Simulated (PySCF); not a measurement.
Members of one family of related compounds. Theory: TDDFT CAM-B3LYP/def2-SVPD, vertical, gas phase, core orbitals frozen in the response, def2 core potentials past Kr (PySCF). Geometries: PBE0-D3(BJ)/def2-SVP; one conformer of each isolated species. Triplets are in the Tamm–Dancoff approximation. Atoms past krypton carry core potentials; spin–orbit coupling is left out.

Question: Rank by computed HOMO energy, lowest first.
A. `[Br][Hg][Br]`
B. `[H][Hg][H]`
C. `[I][Hg][I]`
D. `N#[C][Hg][C]#N`
E. `C=[CH][Hg][CH]=C`
F. `[Cl][Hg][Cl]`
G. `[F][Hg][F]`
H. `C[O][Hg][O]C`

Answer: G (-11.91 eV), D (-11.54 eV), F (-10.38 eV), A (-9.73 eV), B (-9.32 eV), C (-8.93 eV), H (-8.67 eV), E (-8.55 eV).

```json
{"SMILES": "[F][Hg][F]", "HOMO (eV)": "-11.91", "T1 (eV)": "5.48", "gap (eV)": "10.39", "f (S1)": "0.000", "LUMO (eV)": "-1.52", "S1 (eV)": "6.02", "S1 mainly": "H-1/H→L (98%)"}
{"SMILES": "N#[C][Hg][C]#N", "HOMO (eV)": "-11.54", "T1 (eV)": "5.53", "gap (eV)": "10.16", "f (S1)": "0.000", "LUMO (eV)": "-1.38", "S1 (eV)": "6.44", "S1 mainly": "H-1/H→L/L+1 (≥85%)"}
{"SMILES": "[Cl][Hg][Cl]", "HOMO (eV)": "-10.38", "T1 (eV)": "4.63", "gap (eV)": "8.71", "f (S1)": "0.000", "LUMO (eV)": "-1.67", "S1 (eV)": "5.07", "S1 mainly": "H-1/H→L (98%)"}
{"SMILES": "[Br][Hg][Br]", "HOMO (eV)": "-9.73", "T1 (eV)": "4.12", "gap (eV)": "7.94", "f (S1)": "0.000", "LUMO (eV)": "-1.79", "S1 (eV)": "4.53", "S1 mainly": "H-1/H→L (97%)"}
{"SMILES": "[H][Hg][H]", "HOMO (eV)": "-9.32", "T1 (eV)": "5.72", "gap (eV)": "9.59", "f (S1)": "0.000", "LUMO (eV)": "0.27", "S1 (eV)": "6.11", "S1 mainly": "H→L/L+1 (100%)"}
{"SMILES": "[I][Hg][I]", "HOMO (eV)": "-8.93", "T1 (eV)": "3.46", "gap (eV)": "6.97", "f (S1)": "0.000", "LUMO (eV)": "-1.96", "S1 (eV)": "3.84", "S1 mainly": "H-1/H→L (98%)"}
{"SMILES": "C[O][Hg][O]C", "HOMO (eV)": "-8.67", "T1 (eV)": "4.04", "gap (eV)": "8.28", "f (S1)": "0.000", "LUMO (eV)": "-0.39", "S1 (eV)": "4.49", "S1 mainly": "H→L (96%)"}
{"SMILES": "C=[CH][Hg][CH]=C", "HOMO (eV)": "-8.55", "T1 (eV)": "4.16", "gap (eV)": "8.73", "f (S1)": "0.002", "LUMO (eV)": "0.18", "S1 (eV)": "5.33", "S1 mainly": "H→L (95%)"}
```

H and L stand for HOMO and LUMO. A slash joins orbitals within 0.01 eV of each other, whose weights are summed (≥ marks a lower bound).

- `[F][Hg][F]`: for S1 the Löwdin share of mercury is 17% in HOMO and 61% in LUMO.
- `N#[C][Hg][C]#N`: for S1 the Löwdin share of mercury is at most 6% in HOMO-1 and 57% in LUMO+1 (ligand-to-metal charge transfer by this measure).
- `[Cl][Hg][Cl]`: for S1 the Löwdin share of mercury is 8% in HOMO and 43% in LUMO.
- `[Br][Hg][Br]`: for S1 the Löwdin share of mercury is 6% in HOMO and 38% in LUMO.
- `[H][Hg][H]`: for S1 the Löwdin share of mercury is 41% in HOMO and 81% in LUMO.
- `[I][Hg][I]`: for S1 the Löwdin share of mercury is 4% in HOMO and 33% in LUMO.
- `C[O][Hg][O]C`: for S1 the Löwdin share of mercury is 7% in HOMO and 45% in LUMO.
- `C=[CH][Hg][CH]=C`: for S1 the Löwdin share of mercury is 15% in HOMO and 44% in LUMO.

Time and hardware: 8 timed runs behind this (TDDFT CAM-B3LYP/def2-SVPD; inputs of 3 to 11 atoms) took 2.5 s to 2.2 min of wall time each (median 34 s), on one thread (processor not recorded).
